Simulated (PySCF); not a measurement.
Labels have come off several samples. The candidates:

A. SMILES C/C=C\[Si@@H](C)NC
B. diisobutylene
C. SMILES CP(C)(=N)N([SiH3])[SiH3]
D. `C[Si](C)(C=O)CC#N`

Spectrum 1. 1H NMR (500 MHz, computed): δ 4.80 (m, 6H), 1.48 (m, 6H), 0.31 (br s, 1H). 13C{1H} NMR (computed): δ 24.8 (CH3).

Spectrum 2. 1H NMR (500 MHz, computed): δ 7.06 (m, 1H), 5.69 (m, 1H), 5.13 (m, 1H), 2.77 (s, 3H), 2.21 (d, 3H), 0.17 (d, 3H), -0.26 (br s, 1H). 13C{1H} NMR (computed): δ 159.6 (CH), 129.6 (CH), 31.4 (CH3), 23.2 (CH3), -1.6 (CH3).

Spectrum 3. 1H NMR (500 MHz, computed): δ 12.27 (s, 1H), 1.53 (s, 2H), 0.49 (s, 6H). 13C{1H} NMR (computed): δ 247.8 (CH), 121.5 (C), 0.5 (CH2), -6.8 (CH3).

Spectrum 4. 1H NMR (500 MHz, computed): δ 5.38 (br s, 1H), 4.91 (br s, 1H), 1.93 (s, 2H), 1.92 (s, 3H), 0.97 (s, 9H). 13C{1H} NMR (computed): δ 153.0 (C), 120.5 (CH2), 52.8 (CH2), 33.6 (C), 31.3 (CH3), 29.7 (CH3).

Computed data (PySCF 2.14): NMR shieldings at PBE0/pcSseg-1/GIAO, GFN2-xTB geometry. Relativity neglected, rapidly exchanging positions averaged, a single conformation, isolated molecule.

Scale: TMS for 1H, 13C (reference shieldings calculated alike). Splittings of carbon signals by F and P are missing where no couplings were computed. Where no couplings were computed, multiplicities follow the n + 1 count of equivalent neighbours, and m marks all less simple cases (inequivalent or close neighbours, rings, F or P nearby). Shifts are as computed. Against solution values, carbons near 30 ppm lie about +3 ppm off and those near 130 ppm about +5 ppm. Of 1211 compounds with measured shifts, 218 miss one by over three times the rms of a fit or turn the order of signals round; such compounds aren't used in these exercises. OH and NH positions are gas-phase values without hydrogen bonding to other molecules.

Task: Which spectrum belongs to which compound?

Result: 1–C, 2–A, 3–D, 4–B.

- Spectrum 1 (C): a single 13C signal, at 24.8 ppm (methyl carbon bonded to P); δH 0.31 is the hydrogen on a nitrogen bonded to P; δH 4.80 is the hydrogen on a silicon bonded to N.
- Spectrum 2 (A): 5 13C signals; δC 159.6 is an alkene CH; δC 129.6 is an alkene CH.
- Spectrum 3 (D): 4 13C signals; δC 121.5 is a nitrile carbon; δC 0.5 is an sp3 CH2 bonded to Si, α to a nitrile.
- Spectrum 4 (B): 6 13C signals; δC 153.0 is a fully substituted alkene carbon; δC 120.5 is a terminal =CH2 carbon.

Timing: 4 timed runs behind this (PBE0/pcSseg-1 NMR shielding; inputs of 17 to 24 atoms) took 37 to 55 s of wall time each, on one thread of various Arm Neoverse and Intel Xeon processors (where recorded). Some hosts were shared with other jobs, which can slow a run.
